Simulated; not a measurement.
Values are calculated unless marked as measured or tabulated.
Question: Excited configurations of the americium ion Am2+: one electron is placed in a higher orbital outside [Rn] 5f6. The ground configuration is [Rn] 5f7. Code: a radial shooting solver on a logarithmic mesh with Libxc functionals. Model: scalar-relativistic Kohn-Sham, SCAN, spin-unpolarised, spherical densities, finite nucleus; meta-GGA in the generalised Kohn-Sham scheme; Fermi nuclear charge, rms radius 5.9048 fm. Excitation = E - E(ground); binding = E(ion) - E, where the ion is the core of charge +3; n* = 3/sqrt(2 binding) in atomic units, and the quantum defect is n - n*.

| outer orbital | excitation (eV) | binding (eV) | n* | quantum defect | eigenvalue (eV) | <r> (bohr) |
|---|---|---|---|---|---|---|
| 6f | 15.108 | 7.498 | 4.041 | 1.959 | -5.977 | 6.049 |
| 7s | 3.225 | 19.382 | 2.514 | 4.486 | -16.468 | 3.294 |
| 7p | 8.792 | 13.814 | 2.977 | 4.023 | -11.659 | 4.275 |
| 7d | 13.747 | 8.859 | 3.718 | 3.282 | -7.362 | 6.121 |
| 7f | 17.686 | 4.920 | 4.989 | 2.011 | -4.079 | 10.49 |

Estimate the row for 6d.

Answer: excitation (eV) 4.115; binding (eV) 18.491; n* 2.573; quantum defect 3.427; eigenvalue (eV) -14.384; <r> (bohr) 2.599. The Delta-SCF ionisation energy is 22.606 eV (NIST Atomic Spectra Database: 21.7 eV, semi-empirical). Self-interaction in the functional shifts the binding energies and quantum defects, so they are the method's values and not measured ones. Spin polarisation and multiplet splitting are left out, so open shells lie too high by an amount that depends on their filling. Spin-orbit splitting is averaged out at the scalar-relativistic level.

Beside tabulated values, note that spin-unpolarised runs miss the spin-polarisation part of the exchange energy of open shells, and scalar-relativistic runs lack spin-orbit coupling.

Run times: 8 timed runs behind this needed 0.15 to 0.65 s of wall time each (median 0.16 s), on one thread (processor not recorded).
